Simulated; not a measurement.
BH3 adduct: PBE0-D4/def2-SVP single points on relaxed structures, gas phase. Core potentials for Te, no spin–orbit coupling. Binding counts from free atoms in the multiplicity of their measured ground term, without zero-point energy. The structures are stationary points that may keep the symmetry of their start.

```tsv
species	atoms	state	geometry	HOMO (eV)	LUMO (eV)	gap (eV)	binding per atom (eV)	point group (within 0.1 Å)
B(CO)H3 (CH3BO)	6	singlet	PBE-D4/def2-TZVP	-9.51	-1.47	8.04	4.16	–
B(H2O)H3 (BOH5)	7	singlet	r2SCAN-D4/def2-TZVP	-8.06	0.17	8.23	3.25	Cs
B(H2S)H3 (BH5S)	7	singlet	B3LYP-D4/def2-TZVP	-8.29	0.04	8.33	2.96	Cs
B(NH3)H3 (BNH6)	8	singlet	r2SCAN-D4/def2-TZVP	-7.64	0.61	8.24	3.31	C3v
B(PH3)H3 (BPH6)	8	singlet	PBE0-D4/def2-TZVP	-8.48	0.79	9.27	2.96	C3v
B(PF3)H3 (BPH3F3)	8	singlet	B3LYP-D4/def2-SVP	-9.74	-0.01	9.74	3.54	C3v
B(AsH3)H3 (BAsH6)	8	singlet	B3LYP-D4/def2-TZVP	-8.57	0.48	9.05	2.81	C3v
B(CNMe)H3 (C2H6BN)	10	singlet	r2SCAN-D4/def2-SVP	-7.99	-0.15	7.84	4.02	C3v
B(NCMe)H3 (C2H6BN)	10	singlet	r2SCAN-D4/def2-SVP	-7.55	-0.42	7.12	4.05	–
B(NH2Me)H3 (CH8BN)	11	singlet	PBE-D4/def2-TZVP	-7.57	0.79	8.36	3.57	Cs
B(SMe2)H3 (C2H9BS)	13	singlet	r2SCAN-D4/def2-SVP	-7.76	0.80	8.56	3.61	Cs
B(OMe2)H3 (C2H9BO)	13	singlet	PBE-D4/def2-SVP	-7.67	1.12	8.78	3.70	Cs
B(SeMe2)H3 (C2H9BSe)	13	singlet	PBE0-D4/def2-SVP	-7.65	0.22	7.87	3.56	Cs
B(TeMe2)H3 (C2H9BTe)	13	singlet	B3LYP-D4/def2-SVP	-7.13	-0.76	6.37	3.48	Cs
```

The gap (eV) runs from 6.37 (B(TeMe2)H3) to 9.74 (B(PF3)H3).

Timing: 42 of the runs behind this (inputs of 6 to 13 atoms) needed 0.25 to 23 s of wall time each (median 2.3 s), on 2 to 4 threads of various AMD EPYC, Arm Neoverse and Intel Xeon processors. Among them: PBE0-D4/def2-SVP single point (14 runs, 6 to 13 atoms), 0.25 to 3.3 s each on 2 to 4 threads; B3LYP-D4/def2-SVP relaxation (2 runs, 8 to 13 atoms), 7.5 to 23 s each on 4 threads. Each time covers all that its run computed. The hosts were shared, and the program was a development build.
